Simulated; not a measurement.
`[F][Ge]([F])([F])[SiH3]` + `N=C(O)F` → `O/C(F)=N/[SiH3]` + `[F][GeH]([F])[F]` at 500 K and 1 bar (cleavage of the Si–Ge bond).

Computed with an electronic-structure code on PBE0-D4/def2-TZVP structures; ΔE is electronic, products minus reactants. CBS: MP2 limit from def2 TZ/QZ plus the TZ coupled-cluster correction, frozen cores. For Ge outer-core shells are correlated without core-valence functions, which leaves a few kJ/mol of doubt a bond. Scalar relativity is left out up to krypton. One conformer a species, not always the lowest.

```json
{"species": "`[F][Ge]([F])([F])[SiH3]`", "CCSD(T)/CBS energy (Eh)": "-2666.49147", "H − E (kJ/mol)": "132.9", "S (J/(mol·K))": "425.8"}
{"species": "`N=C(O)F`", "CCSD(T)/CBS energy (Eh)": "-268.91127", "H − E (kJ/mol)": "128.8", "S (J/(mol·K))": "304.6"}
{"species": "`O/C(F)=N/[SiH3]`", "CCSD(T)/CBS energy (Eh)": "-559.20990", "H − E (kJ/mol)": "183.6", "S (J/(mol·K))": "388.2"}
{"species": "`[F][GeH]([F])[F]`", "CCSD(T)/CBS energy (Eh)": "-2376.20168", "H − E (kJ/mol)": "71.3", "S (J/(mol·K))": "335.7"}
```

H − E and S are ideal-gas, rigid-rotor, harmonic terms from PBE0-D4/def2-TZVP, for one conformer and one mirror image of each species. 1 Eh = 2625.50 kJ/mol, R = 8.31446 J/(mol·K).

By hand: ΔE, ΔH, ΔS and ΔG.

ΔE = (-559.20990) + (-2376.20168) − (-2666.49147) − (-268.91127) = -0.00884 Eh = -23.2 kJ/mol. Δ(H − E) = 183.6 + 71.3 − 132.9 − 128.8 = -6.8, so ΔH = -30.0 kJ/mol. ΔS = 388.2 + 335.7 − 425.8 − 304.6 = -6.5 J/(mol·K). ΔG = -30.0 − 500 × (-6.5)/1000 = -26.8 kJ/mol.

By hand: the equilibrium constant, and the temperature at which ΔG would vanish if ΔH and ΔS stayed fixed.

log₁₀ K = −ΔG/(RT ln 10) = 2.8. ΔG = 0 at ΔH/ΔS = 4615 K, far beyond where these terms or the molecules hold.

The number of gas molecules stays the same, so ΔS is small and ΔH decides. A doubt of 5 kJ/mol in ΔE shifts log₁₀ K by 0.5 here. Other conformers and mirror images would add mixing entropy, several J/(mol·K) or more a flexible species. Modes under 60 cm⁻¹, often nearly free rotors, make the harmonic entropy too high. These are equilibria of isolated gas molecules and say nothing of rates. Largest T1 diagnostic: 0.013 (customary marks: 0.02 for closed shells, 0.045 for open ones).

Wall-clock times of runs on species here (5 to 9 atoms): PBE0-D4/def2-TZVP relaxation (4 runs), 9.5 s to 2.5 min each; PBE0-D4/def2-TZVP vibrational analysis (4 runs), 36 s to 2.1 min each. They ran on 2 to 4 threads of various AMD EPYC and Arm Neoverse processors. The hosts were shared, so the times are rough. The program was a development build.
